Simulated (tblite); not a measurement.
Q: Write Cartesian coordinates for `c1c(ccc(C(F)(F)F)c1)Cc1ccccc1` as optimised with GFN2-xTB.

A: 
```
atom  x, y, z in Å
F1     4.9623    1.1269    0.3309
C2     4.2984    0.1583    0.9815
F3     4.1748    0.5854    2.2564
F4     5.1225   -0.9014    1.0279
C5     2.9704   -0.1614    0.3623
C6     2.4393   -1.4360    0.4990
C7     1.2035   -1.7222   -0.0507
C8     0.4874   -0.7490   -0.7352
C9    -0.8708   -1.0396   -1.3116
C10   -1.9132   -0.2134   -0.5994
C11   -2.1762   -0.4446    0.7454
C12   -3.1103    0.3195    1.4201
C13   -3.7921    1.3272    0.7582
C14   -3.5363    1.5638   -0.5807
C15   -2.5996    0.7987   -1.2546
C16    1.0293    0.5268   -0.8551
C17    2.2620    0.8265   -0.3104
H18    2.9934   -2.1965    1.0274
H19    0.7956   -2.7169    0.0520
H20   -1.1002   -2.1012   -1.1981
H21   -0.8770   -0.7978   -2.3766
H22   -1.6419   -1.2274    1.2648
H23   -3.3066    0.1301    2.4652
H24   -4.5196    1.9263    1.2850
H25   -4.0651    2.3473   -1.1036
H26   -2.4047    0.9889   -2.3009
H27    0.4748    1.2922   -1.3768
H28    2.6791    1.8170   -0.4082
```

Any rigid rotation of these coordinates is as good. Atoms count from 1 in this order. The 6-membered ring C5–C6–C7–C8–C16–C17 has internal angles of 119.0° to 120.9°; it is planar, 0.00 Å rms from its mean plane, widest ring torsion 1°. Of the pairs four or more bonds apart, F4···H18 is among the closest relative to their van der Waals radii: 2.49 Å, 93 % of the sum of Bondi's values. The C–C distances run from 1.381 Å (C16–C17, aromatic) to 1.509 Å (C9–C10, drawn single), a spread of 0.128 Å. The 6-membered ring C10–C11–C12–C13–C14–C15 has internal angles of 119.0° to 120.5°; it is planar, 0.00 Å rms from its mean plane, widest ring torsion 0°.

Bonds between heavy atoms (Å): F1–C2 1.342, C2–F3 1.350, C2–F4 1.343, C2–C5 1.500, C5–C6 1.388, C6–C7 1.383, C7–C8 1.389, C8–C9 1.504, C9–C10 1.509, C10–C11 1.390, C11–C12 1.383, C12–C13 1.385, C13–C14 1.384, C14–C15 1.385, C8–C16 1.391, C16–C17 1.381, C5–C17 1.389, C10–C15 1.387.

Structure optimised with GFN2-xTB, isolated species.

Point group: C1 (no symmetry element, even within 0.4 Å). Its lowest GFN2-xTB frequency is 8 cm⁻¹, too small to tell a flat minimum from a shallow saddle. One conformer, not necessarily the lowest (C7–C8–C9–C10 114°, C8–C9–C10–C11 -66°). 2 starts were optimised and ended at 0.00 and 0.19 kcal/mol (GFN2-xTB); the lowest of these is shown.

The run took 1.1 s of wall time on one thread of an Arm Neoverse V1 (shared host). That covers the optimisation of the geometry.

These are computed values.
